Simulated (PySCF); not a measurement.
# A survey of ²⁹Si NMR shifts

One conformer, equivalent nuclei averaged, no solvent, non-relativistic Hamiltonian. Shieldings: GIAO PBE0/pcSseg-1; GFN2-xTB structure; PySCF 2.14.

Shieldings were converted by a linear fit to measured shifts: ²⁹Si (scatter 8.9 ppm rms, 25.8 ppm with the 6 outliers that the fit left out vs TMS, solution or neat liquid). Occasional misses reach two or three times the rms, and more in compound classes unlike the fitted ones.

(1) Give the ²⁹Si shifts of `C[Si@@H](/C=C/[S@@](C)=O)O[SiH3]`, `C[Si@@H](/C=C/[S@](C)=O)O[SiH3]`, `CS[Si@](C)([SiH3])C#N`.

(2) Match the shifts 22.6, -46.2, -130.8 ppm to `CC1=CC=C[SiH2]1`, `C[Si]1(C)C[C@H](OC=O)CO1`, `CC#C[SiH]1CC1`.

## Answers

(1) 
```
                                                            compound                        environment  δ (ppm)
[CH3:1][Si@@H:2](/[CH:3]=[CH:4]/[S@@:5]([CH3:6])=[O:7])[O:8][SiH3:9]   Si2: silicon bonded to 2 C, O, H    -18.6
[CH3:1][Si@@H:2](/[CH:3]=[CH:4]/[S@@:5]([CH3:6])=[O:7])[O:8][SiH3:9]      Si9: silicon bonded to O, 3 H    -43.6
 [CH3:1][Si@@H:2](/[CH:3]=[CH:4]/[S@:5]([CH3:6])=[O:7])[O:8][SiH3:9]   Si2: silicon bonded to 2 C, O, H    -19.3
 [CH3:1][Si@@H:2](/[CH:3]=[CH:4]/[S@:5]([CH3:6])=[O:7])[O:8][SiH3:9]      Si9: silicon bonded to O, 3 H    -43.8
                   [CH3:1][S:2][Si@:3]([CH3:4])([SiH3:5])[C:6]#[N:7]  Si3: silicon bonded to 2 C, S, Si    -19.8
                   [CH3:1][S:2][Si@:3]([CH3:4])([SiH3:5])[C:6]#[N:7]     Si5: silicon bonded to Si, 3 H   -103.1
```

(2) 22.6: C[Si]1(C)C[C@H](OC=O)CO1 (silicon bonded to 3 C, O, in a 5-membered ring); -46.2: CC1=CC=C[SiH2]1 (silicon bonded to 2 C, 2 H, in a 5-membered ring); -130.8: CC#C[SiH]1CC1 (silicon bonded to 3 C, H, in a 3-membered ring).

Cost: 6 timed runs behind this (PBE0/pcSseg-1 NMR shielding; inputs of 14 to 22 atoms) took 17 s to 1.8 min of wall time each (median 82 s), on one thread of Arm Neoverse N1 or Arm Neoverse V1. The hosts were shared, so the times are rough.
